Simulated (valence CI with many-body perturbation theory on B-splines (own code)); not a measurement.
# Mc⁶⁵⁺ in brief

Level of theory: relativistic CI+MBPT: four valence electrons over a frozen Dirac-Fock core [Kr] 4d10, a basis of 8 s, 8 p, 9 d, 9 f, 6 g, 3 h, 2 i functions for each j, with the one-electron correlation potential Σ1 (screened to all orders), the two-electron term Σ2, the three-electron term Σ3, Breit, model QED; selected single and double excitations, second order for the rest, scaled by the run's own slope (own B-spline code, finite nucleus).

No measured spectrum was set against this ion. As an estimate, large intervals hold to a few tenths of a per cent, small ones and those within an open d or f shell to about a per cent. Only levels of the ground parity were solved; by the run's estimate the other parity begins above the list, which can be wrong where configurations are misplaced. The start configuration was taken from a lighter ion of the sequence.

Levels are named by their leading jj configuration (3d3/2^4 stands for four electrons in 3d with j = 3/2), which in mixed levels can hold well under half, so a name can repeat and another be missing.

Rates and lifetimes use the calculated energies. Strong lines usually hold to 10 to 20 %, long lifetimes can be off by a factor of two.

(1) What is the ground level?

(2) Name the longest-lived excited levels whose lifetime is computed, and their main decay.

(3) How well does LS coupling describe the low levels?

(4) What is the ionisation energy?

Answers

(1) (4f5/2^4) J=4, composition 41 % 4f⁴ ³H + 31 % 4f⁴ ⁵I + 12 % 4f⁴ ¹G, g = 0.802.

(2) (4f5/2^4) J=2 at 61248 cm⁻¹ lives 21.7 s, mostly by E2 to (4f5/2^4) J=4; (4f5/2^3 4f7/2) J=8 at 435470 cm⁻¹ lives 3.14 s, mostly by M1 to (4f5/2^3 4f7/2) J=7; (4f5/2^3 4f7/2) J=7 at 431800 cm⁻¹ lives 544 ms, mostly by M1 to (4f5/2^3 4f7/2) J=6.

(3) Among the lowest 20 levels the leading LS term, summed over configurations, holds 39 % on average. For single configurations the figures are 39 % in LS and 98 % in jj coupling. Terms mix most in the J = 5 level at 488960 cm⁻¹, where the leading one holds 25 %.

(4) 4416.3 eV.

The run behind this took 3.5 min on one thread of Intel Xeon at 2.3 GHz. The host was shared with other jobs.
